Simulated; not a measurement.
A set of 12 reactions (ligand exchange), with CCSD(T)/CBS values in kJ/mol:

| reaction | ΔE |
| --- | --- |
| `OB(O[SiH3])O[SiH3]` + HBr → `OB(Br)O[SiH3]` + `O[SiH3]` | 38.0 |
| `O[SiH](F)[SiH2]F` + NH₃ → `N[SiH](F)[SiH2]F` + H₂O | 35.2 |
| `O[SiH2][GeH2][F]` + H₂S → `[F][GeH2][SH]` + `O[SiH3]` | -44.3 |
| `C[SiH2]B[SiH3]` + `O[SiH3]` → `C[SiH2]BO[SiH3]` + SiH₄ | -146.4 |
| `[SiH3][GeH3]` + `BN` → `B[NH][GeH3]` + SiH₄ | 17.8 |
| `BB(F)BF` + CH₃OH → `BB(F)OC` + `BF` | -186.9 |
| `[NH2][Mg][F]` + `O[SiH3]` → `[NH2][Mg][O][SiH3]` + H–F | 16.6 |
| `[Cl][SnH3]` + `OC(F)(F)F` → `FC(F)(F)[O][SnH3]` + HCl | 47.6 |
| `N[CH2][InH][NH2]` + HCl → `[NH2][InH][Cl]` + CH₃NH₂ | -162.9 |
| `B[SiH2]CS` + `N[SiH](F)F` → `BN[SiH](F)F` + `[SiH3]CS` | -159.9 |
| `[CH3][Al]([SiH3])[BH]O` + CH₃NH₂ → `C[NH][Al]([CH3])[SiH3]` + `BO` | -143.6 |
| `OB([SiH3])C(F)Cl` + `O[SiH3]` → `OB([SiH3])O[SiH3]` + `FCCl` | -139.2 |

Computed with an electronic-structure code on PBE0-D4/def2-TZVP structures; ΔE is electronic, products minus reactants. CCSD(T)/CBS adds triple-zeta CCSD(T) − MP2 to the extrapolated MP2 energy (def2 sets, frozen cores). This one scheme is used for every species. Functionals use def2-TZVPP. B3LYP here is the variant with VWN-RPA as its local correlation; programs differ in this. Elements past krypton have def2 core potentials. For Br, Ge, In, Mg, Sn outer-core shells are correlated without core-valence functions, which leaves a few kJ/mol of doubt a bond. Scalar relativity is left out up to krypton. One conformer a species, not always the lowest.

Question: Give the mean, mean absolute and largest difference (level minus CCSD(T)/CBS, kJ/mol) for: PBE-D4, r2SCAN-D4, PBE, r2SCAN, PBE0, B3LYP, HF/def2-TZVPP, MP2/def2-TZVPP, SCS-MP2/def2-TZVPP, CCSD/def2-TZVPP, CCSD(T)/def2-TZVPP, MP2/def2-QZVPP, HF/CBS(def2), MP2/CBS(def2). (Best estimate.)

Answer: the program gave:
| level | mean | mean absolute | largest |
| --- | --- | --- | --- |
| PBE-D4 | 8.1 | 9.2 | 15.8 |
| r2SCAN-D4 | 2.7 | 3.0 | 10.0 |
| PBE | 8.4 | 9.9 | 17.0 |
| r2SCAN | 2.7 | 3.3 | 10.9 |
| PBE0 | 5.6 | 6.8 | 13.6 |
| B3LYP | 1.7 | 4.8 | 15.0 |
| HF/def2-TZVPP | -6.1 | 14.0 | -40.0 |
| MP2/def2-TZVPP | -4.7 | 5.8 | -11.3 |
| SCS-MP2/def2-TZVPP | -4.8 | 6.0 | -12.7 |
| CCSD/def2-TZVPP | -0.7 | 2.6 | 5.8 |
| CCSD(T)/def2-TZVPP | -0.7 | 2.6 | -4.6 |
| MP2/def2-QZVPP | -4.4 | 4.9 | -11.1 |
| HF/CBS(def2) | -6.4 | 14.6 | -39.9 |
| MP2/CBS(def2) | -4.0 | 4.4 | -10.6 |

The largest T1 diagnostic in the set is 0.014, for `BB(F)BF` (customary mark 0.02).

CCSD(T)/CBS is a level of theory with its own doubt, and the functionals carry their triple-zeta basis error, so these figures describe this set and don't rank the functionals.

Wall times of runs on species here (2 to 15 atoms): PBE-D4/def2-TZVPP single point (41 runs), 0.2 to 5 s each on 2 to 4 threads, plus one NVIDIA H100 GPU for one of the runs; r2SCAN-D4/def2-TZVPP single point (41 runs), 0.45 to 9.5 s each on 2 to 4 threads, plus one NVIDIA H100 GPU for one of the runs; PBE0-D4/def2-TZVP relaxation (40 runs), 0.6 s to 3.3 min each on 2 to 4 threads, plus one NVIDIA H100 GPU for 2 of the runs; PBE0-D4/def2-TZVP vibrational analysis (32 runs), 0.8 s to 4.4 min each on 2 to 4 threads, plus one NVIDIA H100 GPU for one of the runs. They ran on various AMD EPYC, Arm Neoverse and Intel Xeon processors (where recorded). Some hosts and some GPUs were shared, so the times are rough. The program was a development build.
